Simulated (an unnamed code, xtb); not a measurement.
One start, two levels: ZnCl2 (intended: bonds Zn1–Cl2, Zn1–Cl3), every atom displaced at random, sigma 0.10 A.

```xyz
3

Zn    -0.0407     0.0758    -0.0718
Cl    -0.9298     0.2724    -1.7713
Cl     0.9704    -0.3482     1.8431
```
Charge 0, spin multiplicity 3.

With GFN2-xTB as run in xtb the first stationary point (minimum) lies 329.7 kJ/mol below the start; the intended bonds are there; point group C2v.

**Question.** What does PBE0/def2-TZVP, unrestricted as run in the unnamed code give from the same start?

**Answer.** The same connectivity: the first stationary point (minimum) lies 242.9 kJ/mol below the start; the intended bonds are there; point group C2v.
Bond lengths (Å): Zn1–Cl2 2.350, Zn1–Cl3 2.350; angles (°): Cl2–Zn1–Cl3 68.9. The multiplicity was held at 3; this triplet is an excited state of ZnCl2, whose ground state is the linear closed-shell singlet (not run here).
GFN2-xTB: This xTB method has no spin polarisation; the multiplicity only sets the occupations.
PBE0: <S²> = 2.01. Bonds are judged by distance (1.2 times the sum of covalent radii, 1.32 for bridging hydrogen, 1.5 where pieces are held stiffly; atoms across a flat four-ring of two O, N, S or halogen bridges, and doubly bridged s-block atoms, are not joined).
